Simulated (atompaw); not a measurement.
# PBE PAW (atompaw) dataset for mendelevium, scalar-relativistic all-electron reference.

mendelevium (Md), PAW, made with atompaw 4.2.0.5 (PBE, scalar-relativistic). Core [Rn], reference 5f13 6d0 7s1 7p0 (charge +1). Waves: 7s (bound); 7s channel at 1.45 Ry; 7p (bound, empty); 7p channel at 2.2 Ry; 6d (bound, empty); 6d channel at -0.1 Ry; 5f (bound); 5f channel at -0.6 Ry. Local part: bessel scheme, radius 2.60 bohr. Core correction: smooth core density matched at 2.50 bohr. Augmentation charge: besselshape compensation charge, radius 2.90 bohr; PAW radius 3.00 bohr; waves and projectors: bloechl.

All-electron outer shells of the reference configuration (PBE, scalar-relativistic, ld1.x):

```
shell  level (eV)  outermost node (bohr)  outermost maximum (bohr)
   6s      -68.98                   0.65                      1.12
   6p      -32.20                   0.75                      1.38
   5f      -12.31                   0.36                      0.81
   7s       -9.68                   1.47                      2.96
   6d       -6.10                   0.89                      2.22
   7p       -5.15                   1.94                      4.25
```

(1) Estimate the cutoffs (Ry, on a coarse ladder) from which the occupation-weighted sum of valence levels, in a spherical-Bessel basis at the reference potential, stays within 10 and 1 mRy of its value at 400 Ry.

(2) Does the potential have ghost states?

(3) Is the overlap operator S = 1 + Σ q|β⟩⟨β| positive definite (Bessel basis up to 400 Ry)?

(4) Which valence shell sets the plane-wave cutoff?

Results:

(1) 30 Ry and 40 Ry.

(2) Ghost state, extra bound levels that the all-electron valence spectrum of the same l lacks: p at -21.3 eV. A true bound ghost makes a file unfit for plane-wave use. The logarithmic derivative shows an extra or strongly shifted pseudo pole above the reference energy (d near 1.03 Ry).

(3) Barely: its lowest eigenvalue is 0.008 (d channel).

(4) 5f: its level needs 30 Ry to come within 1 mRy, against 6 Ry for 7s.

The atompaw run behind this needed 9.9 s (wall time) on one thread (processor not recorded).
